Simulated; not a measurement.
Reactions of `[NH2][Ti]([OH])([F])[Cl]`.

Computed with an electronic-structure code on PBE0-D4/def2-TZVP structures; ΔE is electronic, products minus reactants. CCSD(T)/CBS is the MP2 limit (def2-TZVPP, def2-QZVPP) plus CCSD(T) − MP2 in def2-TZVPP, frozen cores. This one scheme is used for every species. For Se, Ti outer-core shells are correlated without core-valence functions, which leaves a few kJ/mol of doubt a bond. Scalar relativity is left out up to krypton. One conformer a species, not always the lowest.

Task: Order these by ΔE at CCSD(T)/CBS, lowest first. (Best estimate.)
A. `[NH2][Ti]([OH])([F])[Cl]` + H₂S → `[OH][Ti]([F])([SH])[Cl]` + NH₃
B. `[NH2][Ti]([OH])([F])[Cl]` + `F[Si]N([SiH3])[SiH3]` → `[NH2][Ti]([OH])([F])[F]` + `[SiH3]N([SiH3])[Si]Cl`
C. `[NH2][Ti]([OH])([F])[Cl]` + H₂Se → `[OH][Ti]([F])([Cl])[SeH]` + NH₃
D. `[NH2][Ti]([OH])([F])[Cl]` + HCl → `[OH][Ti]([F])([Cl])[Cl]` + NH₃
E. `[NH2][Ti]([OH])([F])[Cl]` + H₂O → `[NH2][Ti]([OH])([OH])[F]` + HCl
F. `[NH2][Ti]([OH])([F])[Cl]` + H₂O → `[OH][Ti]([OH])([F])[Cl]` + NH₃
G. `[NH2][Ti]([OH])([F])[Cl]` + HCl → `[NH2][Ti]([OH])([Cl])[Cl]` + H–F
H. `[NH2][Ti]([OH])([F])[Cl]` + CH₄ → `[CH3][Ti]([NH2])([OH])[F]` + HCl

Result: D (-0.74 eV), F (-0.48 eV), C (-0.31 eV), A (-0.21 eV), G (+0.06 eV), B (+0.32 eV), E (+0.41 eV), H (+1.88 eV).

Largest T1 diagnostic: 0.025, for `[OH][Ti]([F])([SH])[Cl]`, so its coupled-cluster energy is less sure.

Wall-clock times of runs on species here: PBE0-D4/def2-TZVP vibrational analysis (16 runs), 0.8 s to 2.8 min each. They ran on 2 to 4 threads of various AMD EPYC, Arm Neoverse and Intel Xeon processors (where recorded), plus one NVIDIA H100 GPU for one of the runs. Some shared hosts and GPUs; development build.
